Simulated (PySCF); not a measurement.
**Finite-field polarisability of Ar²⁺ (argon, charge +2)**

[Ne] 3s2 3p4, high-spin 3P determinant. All numbers are calculated (PySCF 2.14, no relativity, point nucleus, in aug-cc-pV(T+d)Z). Frozen: [Ne]. Energy changes in a uniform field (μhartree):

```json
{"axis": "x", "F (au)": "0.0064", "HF": "-99.520", "MP2": "-98.273", "CCSD": "-97.727", "CCSD(T)": "-97.692"}
{"axis": "x", "F (au)": "0.0128", "HF": "-398.101", "MP2": "-393.119", "CCSD": "-390.934", "CCSD(T)": "-390.795"}
{"axis": "y", "F (au)": "0.0066", "HF": "-101.458", "MP2": "-101.614", "CCSD": "-101.444", "CCSD(T)": "-101.511"}
{"axis": "y", "F (au)": "0.0132", "HF": "-405.886", "MP2": "-406.512", "CCSD": "-405.833", "CCSD(T)": "-406.101"}
```

By symmetry the remaining axis equals x.

(1) Derive α along x at CCSD(T) from the two fields.

(2) And the mean polarisability at each level?

Results:

(1) With ΔE = −αF²/2 − γF⁴/24, α = −(16 ΔE(F) − ΔE(2F))/(6F²) = 4.770 bohr³.

(2) The components xx, yy, zz at CCSD(T) are 4.770, 4.661, 4.770, the third axis being equal by symmetry to one of the two computed. Means: HF 4.792, MP2 4.754, CCSD 4.734, CCSD(T) 4.733 bohr³.
